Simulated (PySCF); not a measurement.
Isomers of C6H7NO2Si.

All values: PBE0/pcSseg-1 (PySCF) at GFN2-xTB geometries, gas phase, one conformer each.

Problem. Rank by the lowest IAO charge on any atom, lowest value first.
A. `[CH3:1][C:2](=[O:3])/[CH:4]=[CH:5]/[Si@@H:6]([C:7]#[N:8])[CH:9]=[O:10]` with C1–C2–C4–C5 -175°, C4–C5–Si6–C7 -133°, C5–Si6–C9–O10 29°
B. `[CH:1]#[C:2][C:3](=[O:4])[O:5][Si@@H:6]([CH3:7])[CH2:8][C:9]#[N:10]` with C2–C3–O5–Si6 -177°, C3–O5–Si6–C7 -179°, O5–Si6–C8–C9 -168°
C. `[OH:1][Si@:2]1([n:3]2[cH:4][cH:5][cH:6][cH:7]2)[CH:8]=[CH:9][O:10]1` with H–O1–Si2–N3 -159°, O1–Si2–N3–C4 -21°
D. `[CH2:1]=[C:2]1[O:3][Si@@H:4]([C:5]#[N:6])[CH:7]=[CH:8][C@@H:9]1[OH:10]` with C8–C9–O10–H -174°, C1–C2–O3–Si4 169°, C2–O3–Si4–C5 -145°, O3–Si4–C7–C8 35°, C7–C8–C9–O10 55°
E. `[CH:1]#[C:2][CH2:3][Si@:4]([CH3:5])([C:6]#[N:7])[C:8](=[O:9])[OH:10]` with C2–C3–Si4–C5 53°, C3–Si4–C8–O9 1°, Si4–C8–O10–H -179°

Solution. C (-0.763 e), B (-0.733 e), E (-0.712 e), D (-0.581 e), A (-0.478 e).

Problem. Rank by the highest IAO charge on any atom, lowest value first.
A. `[CH3:1][C:2](=[O:3])/[CH:4]=[CH:5]/[Si@@H:6]([C:7]#[N:8])[CH:9]=[O:10]` with C1–C2–C4–C5 -175°, C4–C5–Si6–C7 -133°, C5–Si6–C9–O10 29°
B. `[CH2:1]=[C:2]1[O:3][Si@@H:4]([C:5]#[N:6])[CH:7]=[CH:8][C@@H:9]1[OH:10]` with C8–C9–O10–H -174°, C1–C2–O3–Si4 169°, C2–O3–Si4–C5 -145°, O3–Si4–C7–C8 35°, C7–C8–C9–O10 55°
C. `[OH:1][Si@:2]1([n:3]2[cH:4][cH:5][cH:6][cH:7]2)[CH:8]=[CH:9][O:10]1` with H–O1–Si2–N3 -159°, O1–Si2–N3–C4 -21°
D. `[CH:1]#[C:2][C:3](=[O:4])[O:5][Si@@H:6]([CH3:7])[CH2:8][C:9]#[N:10]` with C2–C3–O5–Si6 -177°, C3–O5–Si6–C7 -179°, O5–Si6–C8–C9 -168°
E. `[CH:1]#[C:2][CH2:3][Si@:4]([CH3:5])([C:6]#[N:7])[C:8](=[O:9])[OH:10]` with C2–C3–Si4–C5 53°, C3–Si4–C8–O9 1°, Si4–C8–O10–H -179°

Solution. A (+0.854 e), E (+1.028 e), B (+1.123 e), D (+1.152 e), C (+1.535 e).

Problem. Rank by dipole moment, highest first.
A. `[OH:1][Si@:2]1([n:3]2[cH:4][cH:5][cH:6][cH:7]2)[CH:8]=[CH:9][O:10]1` with H–O1–Si2–N3 -159°, O1–Si2–N3–C4 -21°
B. `[CH:1]#[C:2][CH2:3][Si@:4]([CH3:5])([C:6]#[N:7])[C:8](=[O:9])[OH:10]` with C2–C3–Si4–C5 53°, C3–Si4–C8–O9 1°, Si4–C8–O10–H -179°
C. `[CH2:1]=[C:2]1[O:3][Si@@H:4]([C:5]#[N:6])[CH:7]=[CH:8][C@@H:9]1[OH:10]` with C8–C9–O10–H -174°, C1–C2–O3–Si4 169°, C2–O3–Si4–C5 -145°, O3–Si4–C7–C8 35°, C7–C8–C9–O10 55°
D. `[CH:1]#[C:2][C:3](=[O:4])[O:5][Si@@H:6]([CH3:7])[CH2:8][C:9]#[N:10]` with C2–C3–O5–Si6 -177°, C3–O5–Si6–C7 -179°, O5–Si6–C8–C9 -168°
E. `[CH3:1][C:2](=[O:3])/[CH:4]=[CH:5]/[Si@@H:6]([C:7]#[N:8])[CH:9]=[O:10]` with C1–C2–C4–C5 -175°, C4–C5–Si6–C7 -133°, C5–Si6–C9–O10 29°

Solution. C (5.43 D), D (4.94 D), B (3.71 D), E (3.54 D), A (2.34 D).

All values together:

| SMILES | μ (D) | HOMO (eV) | LUMO (eV) | lowest IAO charge (e) | highest IAO charge (e) | lowest Hirshfeld charge (e) | highest Hirshfeld charge (e) |
| --- | --- | --- | --- | --- | --- | --- | --- |
| C#CC[Si@](C)(C#N)C(=O)O | 3.71 | -7.91 | -1.27 | -0.712 (C) | +1.028 (Si) | -0.259 (O) | +0.445 (Si) |
| C=C1O[Si@@H](C#N)C=C[C@@H]1O | 5.43 | -7.29 | -1.41 | -0.581 (O) | +1.123 (Si) | -0.197 (N) | +0.441 (Si) |
| CC(=O)/C=C/[Si@@H](C#N)C=O | 3.54 | -7.68 | -2.58 | -0.478 (C) | +0.854 (Si) | -0.223 (O) | +0.410 (Si) |
| O[Si@]1(n2cccc2)C=CO1 | 2.34 | -6.27 | -0.38 | -0.763 (O) | +1.535 (Si) | -0.283 (O) | +0.539 (Si) |
| C#CC(=O)O[Si@@H](C)CC#N | 4.94 | -8.70 | -1.87 | -0.733 (C) | +1.152 (Si) | -0.239 (N) | +0.456 (Si) |

Conformers: `[CH:1]#[C:2][CH2:3][Si@:4]([CH3:5])([C:6]#[N:7])[C:8](=[O:9])[OH:10]` with C2–C3–Si4–C5 53°, C3–Si4–C8–O9 1°, Si4–C8–O10–H -179°; `[CH2:1]=[C:2]1[O:3][Si@@H:4]([C:5]#[N:6])[CH:7]=[CH:8][C@@H:9]1[OH:10]` with C8–C9–O10–H -174°, C1–C2–O3–Si4 169°, C2–O3–Si4–C5 -145°, O3–Si4–C7–C8 35°, C7–C8–C9–O10 55°; `[CH3:1][C:2](=[O:3])/[CH:4]=[CH:5]/[Si@@H:6]([C:7]#[N:8])[CH:9]=[O:10]` with C1–C2–C4–C5 -175°, C4–C5–Si6–C7 -133°, C5–Si6–C9–O10 29°; `[OH:1][Si@:2]1([n:3]2[cH:4][cH:5][cH:6][cH:7]2)[CH:8]=[CH:9][O:10]1` with H–O1–Si2–N3 -159°, O1–Si2–N3–C4 -21°; `[CH:1]#[C:2][C:3](=[O:4])[O:5][Si@@H:6]([CH3:7])[CH2:8][C:9]#[N:10]` with C2–C3–O5–Si6 -177°, C3–O5–Si6–C7 -179°, O5–Si6–C8–C9 -168°.

Timing: 5 timed runs behind this (PBE0/pcSseg-1 NMR shielding; inputs of 17 atoms) needed 28 s to 2.3 min of wall time each (median 76 s), on one thread of various Arm Neoverse and Intel Xeon processors. The hosts were shared, so the times are rough.
